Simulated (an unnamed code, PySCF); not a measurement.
H4OSSeSi, singlet, geometry from GFN2-xTB. Base run: CASSCF(6,5)/6-31G (PySCF).

The PySCF input:
```python
from pyscf import gto, scf, mcscf
import numpy

mol = gto.Mole()
mol.atom = '''
    Se    0.057734    0.049652    0.972424
    S    -0.782361    1.802411    0.077191
    H    -2.084196    1.552159    0.279706
    O    -0.079675   -1.157457   -0.388770
    Si    0.749787   -1.331470   -1.790058
    H     0.009481   -2.480427   -2.291114
    H     2.163919   -1.572787   -1.507901
    H     0.605985   -0.125464   -2.607197
'''
mol.basis = '6-31g'
mol.charge = 0
mol.spin = 0
mol.verbose = 3
mol.build()

mf = scf.RHF(mol)
mf.kernel()
mc = mcscf.CASSCF(mf, 5, 6)
mc.fix_spin_(ss=0.0)
mc.kernel()
occ = numpy.linalg.eigvalsh(mc.fcisolver.make_rdm1(mc.ci, mc.ncas, mc.nelecas))[::-1]
ss = mc.fcisolver.spin_square(mc.ci, mc.ncas, mc.nelecas)[0]
print('natural occupations', occ.round(4), ' <S^2>', round(ss, 4))
```

Programs used: unnamed code, PySCF; a row that names a program was run with it.

The base run was repeated with changes; each row names its change, and settings that it needs were set with it.

| change | ΔE vs base (kcal/mol) | natural occupations | <S^2> of the state | outcome |
|---|---|---|---|---|
| base | 0.000 | 2.00 1.98 1.96 0.04 0.02 | 0.00 | converged |
| active space = 6 electrons, 6 orbitals | -9.23 | 1.98 1.96 1.96 0.04 0.04 0.02 | 0.00 | converged |
| code = unnamed; correction = SC-NEVPT2, all electrons | -268.1 | - | - | converged |
| conv_tol = 1e-5 | 0.000 | 2.00 1.98 1.96 0.04 0.02 | 0.00 | converged |
| active space = 2 electrons, 3 orbitals | 24.17 | 1.96 0.04 0.00 | 0.00 | converged |
| state_average = 2 states | … | - | - | converged |
| active space = 10 electrons, 8 orbitals | -27.20 | 2.00 2.00 1.98 1.98 1.97 0.04 0.02 0.02 | 0.00 | converged |
| orbitals = fixed (CASCI); correction = SC-NEVPT2 | -254.7 | 2.00 2.00 1.99 0.01 0.01 | 0.00 | converged |
| orbitals = fixed (CASCI) | … | 2.00 2.00 1.99 0.01 0.01 | 0.00 | converged |
| correction = SC-NEVPT2 | … | 2.00 1.98 1.96 0.04 0.02 | 0.00 | converged |
| start = MP2 natural orbitals | - | - | - | not converged |

### Question
Fill in the missing entries.

### Answer

- state_average = 2 states, ΔE vs base (kcal/mol): 12.08
- orbitals = fixed (CASCI), ΔE vs base (kcal/mol): 30.62
- correction = SC-NEVPT2, ΔE vs base (kcal/mol): -245.2

Active orbitals are taken around the Fermi level unless the row says otherwise; CASSCF can end in different local minima, and two programs can end on different orbitals. State-averaged rows give the lowest state.
